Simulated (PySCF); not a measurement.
Computed with PBE0-D3(BJ)/def2-TZVP in PySCF. Isolated molecules, 0 K electronic values unless said otherwise. One relaxed conformer stands for a flexible species; it need not be the lowest. Delta-SCF ions had no search for a lower state. 

Reference species (SMILES): `BB=C=B` (neutral, multiplicity 1).

HOMO–LUMO gap: 4.11 eV
vertical ionisation energy (Delta-SCF): 9.48 eV

Changed species: `C1=BB1B`.

Problem. Predict the effect on the HOMO–LUMO gap and vertical ionisation energy (Delta-SCF).

Solution. the HOMO–LUMO gap rises by 0.65 eV, to 4.76 eV; the vertical ionisation energy (Delta-SCF) rises by 0.82 eV, to 10.30 eV.
